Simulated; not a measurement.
The numbers below are computed, except where a source is named.
Numerical settings for the berkelium ion Bk+, [Rn] 5f9 7s1. Code: a radial shooting solver on a logarithmic mesh with Libxc functionals. Model: scalar-relativistic Kohn-Sham, PBEsol, spin-polarised, spherical densities, point nucleus; open shells are filled with parallel spins first (spin-orbit coupling, left out, can overturn this in heavy ions). The defaults (mesh step 0.008 in ln r, mesh end at 40 bohr or more with all orbitals vanishing there, Anderson mixing 0.5 over 9 steps, residual threshold near 1e-9 with the energy settled to 1e-9 hartree or 1e-11 of itself, here a cap of 50 iterations) give E = -32069.773 hartree and 5f at -8.428 eV in 16 iterations. Times are rough (one thread of a shared host). Changes against that run (0 stands for a change within the tolerance of the run):

setting,iterations,converged,E (mhartree),e(5f) (meV),CPU (s)
mesh step in ln r 0.012,16,yes,0,0,0.23
mesh step in ln r 0.005,16,yes,0,0,0.52
mesh step in ln r 0.03,16,yes,+0.0327,-0.00346,0.1
mesh end (bohr) 8,16,yes,+2.51,+103,0.31
mesh end (bohr) 2,13,level above zero,+1.95e+04,+6.1e+04,0.24
residual threshold 0.001,11,yes,0,+0.551,0.26
residual threshold 1e-13,23,yes,0,0,0.39
mixing 1.5,15,yes,0,0,0.32
"linear mixing, mixing 0.2",50,no,-0.0228,-0.0615,0.94
"linear mixing, mixing 0.8",50,no,+4.13e+04,+7.3e+03,1.9
mixing history 20,22,yes,0,0,0.44
iteration cap 8,8,no,+0.0159,-4.29,0.22

Settled on a wrong energy, with an occupied level pushed above zero by the early mesh end: mesh end (bohr) 2 (+19.5 hartree). Apart from these: settings that end as converged yet miss the energy by more than 1 mhartree: mesh end (bohr) 8 (+0.00251 hartree). A mesh that ends early acts as a hard wall.

Hardware used for the timed runs behind this: one thread of Intel Xeon 6975P-C. The machines were shared with other jobs.
